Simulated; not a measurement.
Tl(CH3)3 in a box, plane waves

DFT PBE, spin-orbit coupling, plane waves, PAW, molecule in a box. The geometry was relaxed with Gaussian bases (r2SCAN; Tl def2-SVP with ECP60, C def2-SVP, H def2-SVP).

```yaml
crystal:
  lattice:
    - [13.73, 0.0, 0.0]
    - [0.0, 14.46, 0.0]
    - [0.0, 0.0, 10.55]
  atoms:
    - { symbol: Tl, position: [0.48043773, 0.49999516, 0.52736682] }
    - { symbol: C, position: [0.64410634, 0.49999723, 0.5259128] }
    - { symbol: H, position: [0.66871886, 0.49999723, 0.42654123] }
    - { symbol: H, position: [0.67213256, 0.56231604, 0.57314597] }
    - { symbol: H, position: [0.67213401, 0.43767842, 0.57314597] }
    - { symbol: C, position: [0.39860233, 0.63457953, 0.52591185] }
    - { symbol: H, position: [0.3862957, 0.65481812, 0.42654123] }
    - { symbol: H, position: [0.32774945, 0.62646611, 0.57314502] }
    - { symbol: H, position: [0.44142753, 0.68878631, 0.57314502] }
    - { symbol: C, position: [0.39860524, 0.36540871, 0.52591185] }
    - { symbol: H, position: [0.38630007, 0.34517012, 0.42654028] }
    - { symbol: H, position: [0.4414319, 0.31120332, 0.57314502] }
    - { symbol: H, position: [0.32775237, 0.37352075, 0.57314408] }
basis:
  ecutwfc: 420
  ecutrho_ratio: 4
kpoints:
  mp_grid: { grid: [1, 1, 1] }
hamiltonian:
  xc: pbe
scf:
  occupations: { method: gaussian, width: 0.01 }
output:
  forces: true
  eigenvalues: true
  populations: true
  write_density: true
  write_potential: true
  elf: true
  volumetric_format: npy
magnetization:
  noncollinear: true
  spin_orbit: true
```

Command:
```sh
dft run input.yaml --threads 2 --pin off --max-ram 5120MiB --backend cpu --events-out ev --progress --plain --runs-dir out
```
It took 29 s on 2 threads of Arm Neoverse V1, with other jobs on the host, peak memory 2.6 GiB.

Question: How does the SCF go?

Answer: 
```
SCF iter   1: F=—  HF=-12385.354588 eV  |F-HF|=—  |Δ(HF+E_count)|=         —  Δρ=3.09e-2
preconditioner: auto → Resta (q_TF=auto, 1.373 Å⁻¹)  ε∞=1.1  [insulator: Δε(μ)=5.573 eV  Ē_g=13.288 eV  σ=0.010 eV  W_gap=1.00  n_
spin=Noncollinear: Resta preconditioning applied to the charge; magnetization (m_x, m_y, m_z) channels mix plain (no charge-respon
SCF iter   2: F=—  HF=-12376.770541 eV  |F-HF|=—  |Δ(HF+E_count)|=    8.58e0  Δρ=1.41e-2
SCF iter   3: F=—  HF=-12375.528626 eV  |F-HF|=—  |Δ(HF+E_count)|=    1.24e0  Δρ=6.62e-3
...
SCF iter   5: F=—  HF=-12375.334933 eV  |F-HF|=—  |Δ(HF+E_count)|=   3.03e-4  Δρ=1.45e-4
SCF iter   6: F=—  HF=-12375.334975 eV  |F-HF|=—  |Δ(HF+E_count)|=   4.18e-5  Δρ=4.57e-5
SCF iter   7: F=—  HF=-12375.334940 eV  |F-HF|=—  |Δ(HF+E_count)|=   3.51e-5  Δρ=1.52e-5
SCF iter   8: F=—  HF=-12375.334938 eV  |F-HF|=—  |Δ(HF+E_count)|=   1.69e-6  Δρ=4.22e-6
SCF iter   9: F=-12375.334938 eV  HF=-12375.334938 eV  |F-HF|=4.44e-9  |Δ(HF+E_count)|=   1.86e-8  Δρ=1.38e-6
```

Question: Which levels lie next to the highest filled one (eV, counted from it)?

Answer: Filled: -3.69, -3.69, -3.67, -3.67, -3.65, -3.65, -0.32, -0.32, 0.00, 0.00. Empty: 3.93, 3.93, 4.27, 4.27, 5.41, 5.41, 5.44, 5.44.

Question: What forces are left at this geometry, relaxed with Gaussian bases (eV/Å)?

Answer: 
```
Tl   0.00  0.00  0.01
C    0.07  0.00 -0.01
H   -0.06  0.00  0.12
H   -0.07 -0.10 -0.05
H   -0.07  0.10 -0.05
C   -0.04  0.06 -0.01
H    0.03 -0.05  0.12
H    0.12 -0.01 -0.05
H   -0.05 -0.11 -0.05
C   -0.04 -0.06 -0.01
H    0.03  0.05  0.12
H   -0.05  0.11 -0.05
H    0.12  0.01 -0.05
```

The highest of the empty levels listed lie near the vacuum level and may be states of the box.

The forces come from the other functional as well as from the basis.

No frequency check is given that shows the relaxed geometry to be a minimum.
